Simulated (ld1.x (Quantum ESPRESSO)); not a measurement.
**Transferability test, TM potential for hafnium**

```json
{
 "Element": "hafnium",
 "Generator": "ld1.x (Quantum ESPRESSO) 7.5",
 "Type": "norm-conserving Troullier–Martins (Kleinman–Bylander form)",
 "Functional": "PBE",
 "Relativity": "scalar-relativistic",
 "Frozen core": "[Kr] 4d10 4f14 5s2",
 "Valence charge": "10",
 "Reference configuration": "5p6 5d2 6s1.5 6p0.5",
 "Partial waves": "6s (bound): rc 2.15 bohr; 5d (bound): rc 2.00 bohr; 5p (bound): rc 1.75 bohr",
 "Local potential": "the p channel",
 "Core correction": "a·sin(br)/r model core inside 1.75 bohr"
}
```

Occupied shells without a wave of their own: 6p. They enter only through the test configuration that unscreens the potential, and ld1.x also counts them in the model core charge.

Energies are relative to the spin-unpolarised reference configuration 5p6 5d2 6s1.5 6p0.5; without spin polarisation the order of configurations can differ from experiment.

ld1.x takes every shell without a wave as core, so the model core holds the 6p electrons as well and exchange and correlation see them twice. This cancels in the reference configuration, but the file is broken for other ones, and its errors say nothing about a proper core correction.

```
valence configuration  charge  ΔE all-electron (eV)  error AE − PS (meV)
      5p6 5d2 6s2 6p0       0                -1.884                  -22
      5p6 5d2 6s1 6p0      +1                 6.092                  -91
      5p6 5d2 6s0 6p0      +2                20.272                 -245
      5p6 5d2 6s1 6p1       0                 1.942                  +21
      5p6 5d1 6s0 6p0      +3                42.066                 -408
    5p6 5d2 6s1.5 6p0    +0.5                 1.370                  -45
      5p6 5d0 6s0 6p0      +4                74.919                 -718
```

Levels in the configuration 5p6 5d0 6s0 6p0:

```
level  all-electron (eV)  pseudo (eV)
   5p            -75.705      -76.253
```

Note: ghost state, extra bound levels that the all-electron valence spectrum of the same l lacks: s at -17.7 eV. A true bound ghost makes a file unfit for plane-wave use.

The run behind this took 3.6 s of wall time on one thread (processor not recorded).
